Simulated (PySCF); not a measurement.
# Assignment exercise: C$_{7}$H$_{9}$PSi

Bonds (- single, = double, # triple, : aromatic): C1#C2, C2-P3, P3-C4, C4-C5, C4=C6, C6-C7, C7=C8, C8-Si9, C8-P3. C1 carries H10; C5 carries H11, H12, H13; C6 carries H14; C7 carries H15; Si9 carries H16, H17, H18.

[PySCF: PBE0/pcSseg-1 with gauge-including orbitals; structure optimised with GFN2-xTB; averaged over atoms made equivalent by symmetry, fast rotation or ring inversion; non-relativistic; one computed conformer; gas phase]

Referencing at the same level of theory: TMS for ¹³C (σref 186.93), ¹H (σref 31.72).

Problem. Assign these signals to the numbered atoms. ¹³C{¹H} NMR (computed): δ 171.8 (C), 159.3 (CH), 147.5 (C), 143.0 (CH), 102.0 (CH), 81.3 (C), 19.9 (CH3).

Solution. 
171.8 → C4, unsaturated ring carbon
159.3 → C7, unsaturated ring CH
147.5 → C8, unsaturated ring carbon
143.0 → C6, unsaturated ring CH
102.0 → C1, terminal alkyne carbon: sp carbons lie upfield of alkene carbons because the cylindrical π system leaves one tensor component strongly shielded
81.3 → C2, alkyne carbon: sp carbons lie upfield of alkene carbons because the cylindrical π system leaves one tensor component strongly shielded
19.9 → C5, methyl carbon on an unsaturated ring: aliphatic region, no heteroatom directly attached

Problem. Assign these signals to the numbered atoms. ¹H NMR (400 MHz, computed): δ 7.41 (m, 1H), 6.89 (m, 1H), 4.49 (m, 3H), 2.54 (m, 1H), 2.51 (m, 3H).

Solution. 
7.41 → H15, hydrogen on a unsaturated ring CH
6.89 → H14, hydrogen on a unsaturated ring CH
4.49 → H16/H17/H18, hydrogen on a silicon bonded to C
2.54 → H10, hydrogen on a terminal alkyne carbon: it lies on the axis of the triple bond, in its shielding cone
2.51 → H11/H12/H13, hydrogen on a methyl carbon on an unsaturated ring

H10 and H11/H12/H13 lie closer than the usual error of such a calculation, so a measured spectrum could show them in the other order.

Splittings by ³¹P in the carbon and heteronuclear signals aren't shown, as no couplings were computed. Shifts are as computed. Against solution values, carbons near 30 ppm lie about +3 ppm off and those near 130 ppm about +5 ppm. Of 1211 compounds with measured shifts, 218 miss one by over three times the rms of a fit or turn the order of signals round; such compounds aren't used in these exercises. No couplings were computed; multiplicities are counted from neighbouring protons, with m where these are inequivalent, close in shift, in a saturated or five-membered ring or joined by F or P, and br s for small geminal =CH2 splittings.

Timing: the PBE0/pcSseg-1 NMR shielding run behind this (18 atoms in its input) took 41 s (wall time) on one thread (processor not recorded).
